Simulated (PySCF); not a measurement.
C9H7 (doublet state).
Structure used (GFN2-xTB), in Å, numbered top down from 1:
```xyz
16
C9H7 angstrom
C      3.1412    2.9118    0.8635
C      2.3326    2.0950    0.5035
C      1.4170    1.1753    0.1028
C      0.5989    0.3736   -0.2784
C     -0.3824   -0.6100   -0.6766
C      0.2492   -1.9133   -0.7769
C      0.7635   -2.9929   -0.8288
C     -1.5635   -0.6680    0.3738
C     -2.3564    0.5599    0.3748
H      3.8464    3.6218    1.1753
H     -0.8032   -0.3377   -1.6535
H      1.2191   -3.9357   -0.8930
H     -2.1739   -1.5310    0.0953
H     -1.1099   -0.8475    1.3511
H     -2.0555    1.4011    0.9691
H     -3.1307    0.7065   -0.3544
```

The hyperfine couplings belong to this conformer and change with its torsions.

As a line formula: `C#CC#C[C@@H](C#C)C[CH2]` [radical].

Computed with UKS B3LYP, pcH-1 on C H, non-relativistic, mean-field spin-orbit, GIAO (PySCF). The structure is a single GFN2-xTB conformer in the gas phase; no vibrational or solvent corrections. The geometry wasn't refined by DFT: couplings that depend on bond lengths, twists or pyramidal angles can differ widely from those at the functional's own minimum. No stability test was run, so a lower SCF solution isn't excluded.

Problem. Predict the first-order ENDOR lines of H15/H16, H13, H14, H11 and H12 under fast tumbling at B = 338.2 mT (X band).

Solution. ν± = |νn ± a/2|, one line for each electron-spin manifold; νn = |g_N| × 7.62259 MHz/T × B.

```csv
nuclei,isotope,g_N,νn (MHz),a_iso (MHz),lower line (MHz),upper line (MHz)
H15/H16,1H,5.5857,14.40,-61.65,16.43,45.23
H13,1H,5.5857,14.40,38.94,5.07,33.87
H14,1H,5.5857,14.40,31.56,1.38,30.18
H11,1H,5.5857,14.40,-5.18,11.81,16.99
H12,1H,5.5857,14.40,-0.88,13.96,14.84
```

Problem. Which pairs are centred on the nuclear Larmor frequency, and which on half the coupling?

Solution. Centred on νn, since |a| < 2νn: H11 and H12. Centred on |a|/2 and split by 2νn: H15/H16, H13 and H14.

Means are taken over nuclei equivalent by connectivity, which assumes that they swap fast.

Largest spin populations (Mulliken): C9 (+1.07), C8 (-0.09) and C5 (+0.06). No atom but C9 exceeds +0.15. The positive populations add up to 1.19 and the negative ones to -0.19, together 2S = 1. The angles at C9 add up to 358.9°, so it is planar; its axial dipolar tensor and the negative couplings of its protons fit spin in a p orbital normal to that plane.

On Arm Neoverse V1, one thread, shared host with 32 logical CPUs at a one-minute load of 22, this took 95 s wall (with the writing of density and orbital grids) and 1.1 GiB of memory at its peak.
